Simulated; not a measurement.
## Nudged elastic band run: ClGaH₆N₂

Input:

```yaml
crystal:
  periodic: [false, false, false]
  atoms:
    - { symbol: Ga, position_ang: [-0.002406, -0.310723, -0.197016] }
    - { symbol: Cl, position_ang: [0.009073, -0.917923, 1.870368] }
    - { symbol: "N", position_ang: [1.589791, -0.124472, -1.005806] }
    - { symbol: H, position_ang: [2.46122, -0.255833, -0.524131] }
    - { symbol: H, position_ang: [1.718948, 0.185372, -1.952497] }
    - { symbol: "N", position_ang: [-1.60453, -0.065758, -0.969678] }
    - { symbol: H, position_ang: [-2.469833, -0.182746, -0.473629] }
    - { symbol: H, position_ang: [-1.743931, 0.241644, -1.915203] }
    - { symbol: H, position_ang: [0.110664, 2.655311, 1.301768] }
    - { symbol: H, position_ang: [0.086104, 2.056328, 1.759223] }
basis:
  gaussian: { orbitals: def2-SVP }
hamiltonian:
  xc: { name: BHLYP }
  dispersion: d4
neb:
  order_check: false
  images: 7
  f_tol: 0.03
  max_iterations: 60
  final_atoms:
    - { symbol: Ga, position_ang: [0.01725754, 0.80335666, -0.57362671] }
    - { symbol: Cl, position_ang: [0.05499976, -0.03287886, 2.65996051] }
    - { symbol: "N", position_ang: [1.54734933, 0.00751906, -1.12724946] }
    - { symbol: H, position_ang: [1.58635666, -0.89395544, -1.56975999] }
    - { symbol: H, position_ang: [2.46327416, 0.322827, -0.86120908] }
    - { symbol: "N", position_ang: [-1.55495657, 0.06607188, -1.0882458] }
    - { symbol: H, position_ang: [-1.6395284, -0.82978304, -1.53565306] }
    - { symbol: H, position_ang: [-2.4524047, 0.42388119, -0.8136326] }
    - { symbol: H, position_ang: [0.05217504, 2.16752597, 0.17494691] }
    - { symbol: H, position_ang: [0.08057719, 1.24663558, 2.62786828] }
  initial_path:
    images:
      - { positions_ang: [[-0.002406, -0.310723, -0.197016], [0.009073, -0.917923, 1.870368], [1.589791, -0.124472, -1.005806], [2.46122, -0.255833, -0.524131], [1.718948, 0.185372, -1.952497], [-1.60453, -0.065758, -0.969678], [-2.469833, -0.182746, -0.473629], [-1.743931, 0.241644, -1.915203], [0.110664, 2.655311, 1.301768], [0.086104, 2.056328, 1.759223]] }
      - { positions_ang: [[-0.00173484, -0.23309929, -0.14784588], [0.01202354, -0.6894131, 2.050171], [1.60832741, -0.09484523, -0.99900587], [2.37706666, -0.42324527, -0.70194199], [1.81843965, 0.36662944, -1.77915364], [-1.62307933, -0.04726039, -0.96525915], [-2.43994786, -0.3384239, -0.56752353], [-1.79025815, 0.38787524, -1.83077123], [0.10707622, 2.43427474, 1.12410601], [0.0871867, 1.91870777, 1.71062328]] }
      - { positions_ang: [[-0.00106367, -0.15547557, -0.09867576], [0.01497409, -0.4609032, 2.22997401], [1.62686383, -0.06521847, -0.99220573], [2.29291332, -0.59065755, -0.87975297], [1.9179313, 0.54788688, -1.60581029], [-1.64162867, -0.02876278, -0.9608403], [-2.41006273, -0.49410181, -0.66141805], [-1.8365853, 0.53410648, -1.74633947], [0.10348845, 2.21323848, 0.94644402], [0.0882694, 1.78108754, 1.66202355]] }
      - { positions_ang: [[-0.00039251, -0.07785186, -0.04950563], [0.01792463, -0.2323933, 2.40977701], [1.64540024, -0.0355917, -0.9854056], [2.20875997, -0.75806982, -1.05756396], [2.01742295, 0.72914432, -1.43246693], [-1.660178, -0.01026517, -0.95642146], [-2.38017759, -0.64977971, -0.75531258], [-1.88291246, 0.68033771, -1.6619077], [0.09990067, 1.99220221, 0.76878203], [0.08935209, 1.64346731, 1.61342383]] }
      - { positions_ang: [[0.00027865, -0.00022814, -0.00033551], [0.02087518, -0.0038834, 2.58958001], [1.66393665, -0.00596493, -0.97860547], [2.12460663, -0.9254821, -1.23537495], [2.1169146, 0.91040176, -1.25912358], [-1.67872734, 0.00823245, -0.95200261], [-2.35029245, -0.80545761, -0.84920711], [-1.92923961, 0.82656895, -1.57747594], [0.09631289, 1.77116595, 0.59112005], [0.09043479, 1.50584708, 1.56482411]] }
      - { positions_ang: [[0.00452338, 0.20066806, -0.14365831], [0.02940632, -0.01113227, 2.60717514], [1.63478982, -0.00259393, -1.01576646], [1.99004414, -0.91760043, -1.31897121], [2.20350449, 0.76350807, -1.15964495], [-1.64778465, 0.0226923, -0.98606341], [-2.17260144, -0.81153897, -1.0208186], [-2.06003088, 0.72589701, -1.3865151], [0.08527843, 1.87025596, 0.48707676], [0.08797039, 1.44104421, 1.83058515]] }
      - { positions_ang: [[0.0087681, 0.40156426, -0.28698111], [0.03793747, -0.01838113, 2.62477026], [1.60564299, 0.00077706, -1.05292746], [1.85548165, -0.90971877, -1.40256747], [2.29009438, 0.61661438, -1.06016633], [-1.61684195, 0.03715216, -1.02012421], [-1.99491043, -0.81762032, -1.19243009], [-2.19082216, 0.62522507, -1.19555427], [0.07424397, 1.96934596, 0.38303348], [0.08550599, 1.37624133, 2.09634619]] }
      - { positions_ang: [[0.01301282, 0.60246046, -0.43030391], [0.04646861, -0.02562999, 2.64236538], [1.57649616, 0.00414806, -1.09008846], [1.72091915, -0.9018371, -1.48616373], [2.37668427, 0.46972069, -0.9606877], [-1.58589926, 0.05161202, -1.05418501], [-1.81721941, -0.82370168, -1.36404157], [-2.32161343, 0.52455313, -1.00459343], [0.0632095, 2.06843597, 0.27899019], [0.08304159, 1.31143845, 2.36210724]] }
      - { positions_ang: [[0.01725754, 0.80335666, -0.57362671], [0.05499976, -0.03287886, 2.65996051], [1.54734933, 0.00751906, -1.12724946], [1.58635666, -0.89395544, -1.56975999], [2.46327416, 0.322827, -0.86120908], [-1.55495657, 0.06607188, -1.0882458], [-1.6395284, -0.82978304, -1.53565306], [-2.4524047, 0.42388119, -0.8136326], [0.05217504, 2.16752597, 0.17494691], [0.08057719, 1.24663558, 2.62786828]] }
```

Run as:

```bash
$ dft run input.yaml --threads 2 --pin off --max-ram 3072MiB --backend cpu --events-out ev --progress --plain --runs-dir out
```

Output, in part (warnings, iteration lines, the closing report on the highest movable image, with atoms numbered from 0):

```
NEB end point (image 0): max|allowed force component| = 1.914e-2 eV/Å (the criterion of neb.relax_end_points is 1.000e-2)
NEB end point (image 8): max|allowed force component| = 1.262e-2 eV/Å (the criterion of neb.relax_end_points is 1.000e-2)
NEB iter   1: max|band force component| = 1.113e1 eV/Å  barrier→ = 3.2782 eV  barrier← = 2.3009 eV  Δτ_max = 0.2000 Å  (252 SCF iters)
NEB iter   2: max|band force component| = 1.481e0 eV/Å  barrier→ = 1.9731 eV  barrier← = 0.9959 eV  Δτ_max = 0.2000 Å  (212 SCF iters)
NEB iter   3: max|band force component| = 9.889e-1 eV/Å  barrier→ = 1.8507 eV  barrier← = 0.8735 eV  Δτ_max = 0.2000 Å  (211 SCF iters)
NEB iter   4: max|band force component| = 1.752e0 eV/Å  barrier→ = 1.9252 eV  barrier← = 0.9479 eV  Δτ_max = 0.1003 Å  (207 SCF iters)
NEB iter   5: max|band force component| = 5.281e-1 eV/Å  barrier→ = 1.8788 eV  barrier← = 0.9015 eV  Δτ_max = 0.1995 Å  (212 SCF iters)
NEB iter   6: max|band force component| = 1.564e0 eV/Å  barrier→ = 1.6494 eV  barrier← = 0.6721 eV  Δτ_max = 0.1012 Å  (210 SCF iters)
NEB iter   7: max|band force component| = 1.018e0 eV/Å  barrier→ = 1.4086 eV  barrier← = 0.4313 eV  Δτ_max = 0.1010 Å  (212 SCF iters)
NEB iter   8: max|band force component| = 5.882e-1 eV/Å  barrier→ = 1.3634 eV  barrier← = 0.3861 eV  Δτ_max = 0.0994 Å  (213 SCF iters)
NEB iter   9: max|band force component| = 2.829e-1 eV/Å  barrier→ = 1.3158 eV  barrier← = 0.3385 eV  CI = image 6  Δτ_max = 0.0999 Å  (206 SCF iters)
NEB iter  10: max|band force component| = 4.517e-1 eV/Å  barrier→ = 1.3236 eV  barrier← = 0.3464 eV  CI = image 6  Δτ_max = 0.0504 Å  (211 SCF iters)
NEB iter  11: max|band force component| = 3.671e-1 eV/Å  barrier→ = 1.3158 eV  barrier← = 0.3385 eV  CI = image 6  Δτ_max = 0.0999 Å  (212 SCF iters)
NEB iter  12: max|band force component| = 3.789e-1 eV/Å  barrier→ = 1.3086 eV  barrier← = 0.3313 eV  CI = image 6  Δτ_max = 0.0994 Å  (215 SCF iters)
NEB iter  13: max|band force component| = 4.746e-1 eV/Å  barrier→ = 1.3062 eV  barrier← = 0.3290 eV  CI = image 6  Δτ_max = 0.0999 Å  (213 SCF iters)
NEB iter  14: max|band force component| = 5.933e-1 eV/Å  barrier→ = 1.2988 eV  barrier← = 0.3215 eV  CI = image 6  Δτ_max = 0.1974 Å  (210 SCF iters)
NEB iter  15: max|band force component| = 1.379e0 eV/Å  barrier→ = 1.2613 eV  barrier← = 0.2841 eV  CI = image 5  Δτ_max = 0.2000 Å  (209 SCF iters)
NEB iter  16: max|band force component| = 9.995e-1 eV/Å  barrier→ = 1.5690 eV  barrier← = 0.5918 eV  CI = image 5  Δτ_max = 0.2000 Å  (209 SCF iters)
NEB iter  17: max|band force component| = 9.678e-1 eV/Å  barrier→ = 1.7809 eV  barrier← = 0.8037 eV  CI = image 5  Δτ_max = 0.2000 Å  (209 SCF iters)
NEB iter  18: max|band force component| = 4.317e-1 eV/Å  barrier→ = 1.6746 eV  barrier← = 0.6973 eV  CI = image 5  Δτ_max = 0.1993 Å  (210 SCF iters)
NEB iter  19: max|band force component| = 4.362e-1 eV/Å  barrier→ = 1.6765 eV  barrier← = 0.6993 eV  CI = image 5  Δτ_max = 0.0988 Å  (211 SCF iters)
NEB iter  20: max|band force component| = 2.666e-1 eV/Å  barrier→ = 1.6729 eV  barrier← = 0.6957 eV  CI = image 5  Δτ_max = 0.1010 Å  (211 SCF iters)
NEB iter  21: max|band force component| = 5.103e-1 eV/Å  barrier→ = 1.6693 eV  barrier← = 0.6920 eV  CI = image 5  Δτ_max = 0.0498 Å  (213 SCF iters)
NEB iter  22: max|band force component| = 7.694e-2 eV/Å  barrier→ = 1.6669 eV  barrier← = 0.6897 eV  CI = image 5  Δτ_max = 0.0960 Å  (201 SCF iters)
NEB iter  23: max|band force component| = 6.980e-2 eV/Å  barrier→ = 1.6650 eV  barrier← = 0.6877 eV  CI = image 5  Δτ_max = 0.0773 Å  (202 SCF iters)
NEB iter  24: max|band force component| = 5.598e-2 eV/Å  barrier→ = 1.6643 eV  barrier← = 0.6871 eV  CI = image 5  Δτ_max = 0.0996 Å  (195 SCF iters)
NEB iter  25: max|band force component| = 4.687e-2 eV/Å  barrier→ = 1.6641 eV  barrier← = 0.6868 eV  CI = image 5  Δτ_max = 0.0996 Å  (191 SCF iters)
NEB iter  26: max|band force component| = 4.087e-2 eV/Å  barrier→ = 1.6640 eV  barrier← = 0.6867 eV  CI = image 5  Δτ_max = 0.0996 Å  (178 SCF iters)
NEB iter  27: max|band force component| = 5.290e-2 eV/Å  barrier→ = 1.6639 eV  barrier← = 0.6867 eV  CI = image 5  Δτ_max = 0.0498 Å  (182 SCF iters)
NEB iter  28: max|band force component| = 2.921e-2 eV/Å  barrier→ = 1.6639 eV  barrier← = 0.6867 eV  CI = image 5  Δτ_max = 0.0000 Å  (372 SCF iters)
Total energy: -67963.45833992 eV, -2497.6110267055 hartree
Atom 0 at     0.014833     0.499383    -0.271355 Å, force    -0.001952    -0.002571    -0.003299 eV/Å
Atom 1 at    -0.044713    -0.248404     2.198395 Å, force    -0.000130     0.006334    -0.002989 eV/Å
Atom 2 at     1.593949     0.228988    -1.110634 Å, force     0.002646     0.005200     0.001686 eV/Å
Atom 3 at     1.791261    -0.664953    -1.530022 Å, force    -0.001789    -0.001463     0.000812 eV/Å
Atom 4 at     2.435896     0.628424    -0.730637 Å, force     0.001234    -0.002457    -0.002567 eV/Å
Atom 5 at    -1.646875     0.160258    -0.888413 Å, force    -0.003305    -0.000400    -0.000176 eV/Å
Atom 6 at    -2.388454    -0.094367    -0.258773 Å, force     0.000036    -0.000272     0.000755 eV/Å
Atom 7 at    -1.792957    -0.227855    -1.804435 Å, force     0.002583    -0.000620    -0.000533 eV/Å
Atom 8 at     0.125840     1.859167     0.751255 Å, force     0.000621     0.003249     0.002165 eV/Å
Atom 9 at     0.066320     1.140560     1.538018 Å, force     0.000057    -0.007001     0.004145 eV/Å
Dipole moment:     0.072214    -0.058973    -0.341251 e Å
```

The run converged. The profile has 3 maxima (images 2, 5, 7) with wells between them (images 3, 6): this band takes more than one step, which may be the mechanism or a detour left from its start path. Neighbouring images differ by up to 1.5 eV, so the band resolves the path poorly. A vibrational analysis at the climbing image gives one clearly imaginary mode, 1043i cm⁻¹: a first-order saddle point. The orbitals stay closed-shell, which can raise the energy where a bond breaks towards radicals; this wasn't checked here.

Final band (atoms are numbered from 1 in the order of the input):

| image | path coordinate (Å) | energy (eV) | Ga1–Cl2 (Å) | H9–H10 (Å) | Ga1–H9 (Å) |
| --- | --- | --- | --- | --- | --- |
| 0 | 0.00 | 0.00 | 2.15 | 0.75 | 3.33 |
| 1 | 1.29 | 0.12 | 2.16 | 0.75 | 2.99 |
| 2 | 2.59 | 0.13 | 2.16 | 0.75 | 2.90 |
| 3 | 3.88 | 0.00 | 2.15 | 0.75 | 3.30 |
| 4 | 5.17 | 0.15 | 2.17 | 0.76 | 2.51 |
| 5 | 6.47 | 1.66 | 2.58 | 1.07 | 1.71 |
| 6 | 8.26 | 0.98 | 3.40 | 2.67 | 1.56 |
| 7 | 10.06 | 1.18 | 3.08 | 2.80 | 1.57 |
| 8 | 11.85 | 0.98 | 3.34 | 2.62 | 1.56 |

Run time: 10 min on 2 threads of Arm Neoverse V1, with other jobs on the host, peak memory 0.26 GiB.
